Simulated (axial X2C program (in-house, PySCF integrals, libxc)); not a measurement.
EsO: a free-ion multiplet in an axial field

Calculated with an in-house all-electron X2C program for linear molecules (integrals from PySCF): two-component X2C with atomic mean-field Coulomb and Gaunt terms, basis Es dyall-v3z, O dyall-av3z (cores contracted in-house). Orbitals come from Hartree–Fock averaged over the configuration Es f11 s0; CI then distributes these electrons over the f, s shells of Es.

R = 1.890 Å.

Which level do Hund's rules give for f11, how many Ω levels does it split into, and what is its Landé factor?

S = 3/2, L = 6, J = 15/2 (4I15/2). It gives Ω = 1/2 to 15/2, 8 levels. gJ = 3/2 + [S(S+1) − L(L+1)]/[2J(J+1)] = 1.200, so g∥ = 2gJΩ.

The computed levels compare thus:

```
   Ω  energy (cm⁻¹)  g∥ computed   2gJΩ
 7/2              0         8.36   8.40
15/2              5        17.86  18.00
 5/2             11         5.94   6.00
 3/2            160         3.54   3.60
 9/2            270        10.78  10.80
 1/2            289         1.17   1.20
11/2            809        13.15  13.20
13/2           1107        15.47  15.60
```

The 8 lowest levels are just these Ω; they span 1107 cm⁻¹, the lowest has Ω = 7/2, and the next level lies at 9734 cm⁻¹. Departures of g∥ from 2gJΩ come from intermediate coupling and from mixing with the higher-lying level J − 1 of the term. The computed g∥ is the magnitude of 2⟨Lz + ge Sz⟩.

Dynamic correlation is missing, so gaps between terms are too wide and other configurations may lie lower; the lowest level listed is that of this model, not necessarily the ground state. At most 4 roots were kept for each Ω > 0 (twice that for Ω = 0) within 2.2 eV of the lowest, so higher up levels can be missing between those listed; levels with Ω > 0 are doubly degenerate and listed once, Ω = 0 levels singly. States that fill the shells left empty in the average are placed too high.

Run time: the calculation behind this (2 atoms in its input) took 2.8 s of wall time on one thread of Intel Xeon 6975P-C (Granite Rapids). The host was shared, so the time is rough.
